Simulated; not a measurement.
CH4FNOSi, SMILES `NC1(F)O[SiH2]1`. The species carries charge 0 and has multiplicity 1.

Z-matrix (Å, degrees):
```
C
F 1 1.382
O 1 1.415 2 109.6
N 1 1.397 2 113.3 3 -128.0
Si 1 1.820 2 119.0 3 67.1
H 4 1.016 1 110.9 2 63.3
H 4 1.011 1 111.4 2 -59.2
H 5 1.477 1 121.5 2 -0.1
H 5 1.478 1 123.0 2 165.1
```

(1) What are the harmonic wavenumbers in cm⁻¹ at PBE0-D4/def2-TZVP (finite differences of forces, unscaled)? (Estimate.)

(2) Is this a minimum?

(3) Give the ideal-gas thermochemistry at 298.15 K and 1 bar (rigid rotor, harmonic oscillator; point group C1, symmetry number 1).

Answers

(1) The program gave: 197, 242, 385, 446, 477, 557, 618, 657, 701, 771, 805, 943, 985, 1070, 1267, 1340, 1637, 2259, 2281, 3509, 3626.

(2) Yes, all 21 modes are real.

(3) Zero-point energy 148.2 kJ/mol; H(298) − E = 165.4 kJ/mol; entropy 311.0 J/(mol·K), of which translation 165.4, rotation 108.4, vibration 37.2; G(298) − E = 72.7 kJ/mol.

Wall-clock times of runs on this molecule (9 atoms): PBE0-D4/def2-TZVP relaxation, 56 s; PBE0-D4/def2-TZVP vibrational analysis, 3.3 min. They ran on 2 threads of Arm Neoverse V1. The hosts were shared with other jobs. The program was a development build.
